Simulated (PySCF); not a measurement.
Isomers of [C7H6NO2]- (charge -1), one GFN2-xTB conformer each. Single-point energies are computed at PBE0/pcSseg-1 (PySCF, gas phase, no added dispersion term), electronic only.

```csv
SMILES,GFN2-xTB relative energy (kJ/mol)
N#C[C@@H]1CC(=O)C=C([O-])C1,0.0
CC(C)(C#CC#N)C(=O)[O-],104.0
```

Conformers: `[N:1]#[C:2][C@@H:3]1[CH2:4][C:5](=[O:6])[CH:7]=[C:8]([O-:9])[CH2:10]1` (charge -1) with C2–C3–C4–C5 -179°, C3–C4–C5–O6 -152°, C4–C5–C7–C8 1°, C7–C8–C10–C3 -29°; `[CH3:1][C:2]([CH3:3])([C:4]#[C:5][C:6]#[N:7])[C:8](=[O:9])[O-:10]` (charge -1) with C1–C2–C8–O9 -151°.

What does PBE0/pcSseg-1 give for the same structures?

```json
{"SMILES": "N#C[C@@H]1CC(=O)C=C([O-])C1", "PBE0/pcSseg-1 E (Eh)": "-475.02086", "PBE0/pcSseg-1 (kJ/mol)": "0.0", "GFN2-xTB (kJ/mol)": "0.0", "point group": "Cs"}
{"SMILES": "CC(C)(C#CC#N)C(=O)[O-]", "PBE0/pcSseg-1 E (Eh)": "-474.96695", "PBE0/pcSseg-1 (kJ/mol)": "141.5", "GFN2-xTB (kJ/mol)": "104.0", "point group": "Cs"}
```

Both levels put the same isomer lowest. As drawn, the higher has a quaternary carbon, which the lower lacks.

Time and hardware: of two timed runs behind this (PBE0/pcSseg-1 NMR shielding; inputs of 16 atoms), the shorter took 28 s of wall time and the longer 97 s, on one thread of Arm Neoverse V2 or Intel Xeon at 2.5 GHz. The hosts were shared, so the times are rough.
